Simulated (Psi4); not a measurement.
C3H10BrNSi, singlet, at a GFN2-xTB geometry.

Here is a job for Psi4.
```
memory 2 GB

molecule mol {
0 1
  C     0.268981    2.416208   -1.187987
  C    -0.004505    1.023408   -1.744991
  Si    0.464710   -0.373219   -0.549905
  C     0.125655   -2.122447   -1.177294
  N     2.130264   -0.249640   -0.150329
  Br   -0.843848   -0.093330    1.276927
  H    -0.263659    2.571157   -0.251488
  H     1.332374    2.556723   -1.004822
  H    -0.055990    3.181276   -1.890772
  H    -1.064799    0.946033   -1.993591
  H     0.543861    0.895613   -2.678613
  H     0.727588   -2.345294   -2.051267
  H     0.357782   -2.859697   -0.414803
  H    -0.918022   -2.249368   -1.448046
  H     2.591857   -0.997936    0.339576
  H     2.525119    0.637566    0.113978
}

set basis def2-sv(p)
set reference rks

energy('pbe0')
print_variables()
```

Task: Estimate the total energy that PBE0/def2-SV(P) run with Psi4 returns for this input.

Result: -3037.6540 Eh

Task: What number of basis functions does PBE0/def2-SV(P) give?

Result: 126

Task: What nuclear repulsion energy does PBE0/def2-SV(P) give?

Result: 532.4232 Eh

Task: What dipole moment does PBE0/def2-SV(P) give?

Result: 2.22 D
